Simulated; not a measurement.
Species: Fm III. Configuration: [Hg] 5f12 6p5.5 7p0.5 (fractional occupations, a model configuration). Calculated with a radial shooting solver on a logarithmic mesh with Libxc functionals: Dirac Kohn-Sham, PBE, spin-unpolarised, spherical densities, finite nucleus; open shells fill j = l - 1/2 first; Fermi nuclear charge, rms radius 5.89 fm (estimated from 0.836 A^(1/3) + 0.57 fm).

Unscreened Slater integrals over Kohn-Sham orbitals (eV). Large and small components are both included. Empty in this configuration: 7s1/2.

integral           value
F0(7p1/2,7p1/2)   6.4648
F0(7p1/2,5f7/2)   8.2510
G4(7p1/2,5f7/2)  0.38152
F0(7p1/2,5f5/2)   8.2720
G2(7p1/2,5f5/2)  0.40499
F0(7p1/2,6p3/2)   7.9631
G2(7p1/2,6p3/2)  0.61512
F0(7p1/2,7s1/2)   6.9751
G1(7p1/2,7s1/2)   4.5853
F0(5f7/2,5f7/2)   22.225
F2(5f7/2,5f7/2)   10.873
F4(5f7/2,5f7/2)   7.0555
F6(5f7/2,5f7/2)   5.1664
F0(5f7/2,5f5/2)   22.597
F2(5f7/2,5f5/2)   11.071
F4(5f7/2,5f5/2)   7.1915
G2(5f7/2,5f5/2)   11.052
G4(5f7/2,5f5/2)   7.1816
G6(5f7/2,5f5/2)   5.2620
F0(5f7/2,6p3/2)   16.905
F2(5f7/2,6p3/2)   7.1512
G2(5f7/2,6p3/2)   4.5135
G4(5f7/2,6p3/2)   3.3309
F0(5f7/2,7s1/2)   9.6834
G3(5f7/2,7s1/2)  0.60627
F0(5f5/2,5f5/2)   22.986
F2(5f5/2,5f5/2)   11.290
F4(5f5/2,5f5/2)   7.3439
F0(5f5/2,6p3/2)   17.054
F2(5f5/2,6p3/2)   7.0719
G2(5f5/2,6p3/2)   4.2875
G4(5f5/2,6p3/2)   3.1911
F0(5f5/2,7s1/2)   9.7143
G3(5f5/2,7s1/2)  0.56422
F0(6p3/2,6p3/2)   14.764
F2(6p3/2,6p3/2)   8.0597
F0(6p3/2,7s1/2)   9.2687
G1(6p3/2,7s1/2)   1.3046
F0(7s1/2,7s1/2)   7.6972

Time and hardware: the calculation behind this took 0.24 s of wall time on one thread (processor not recorded).
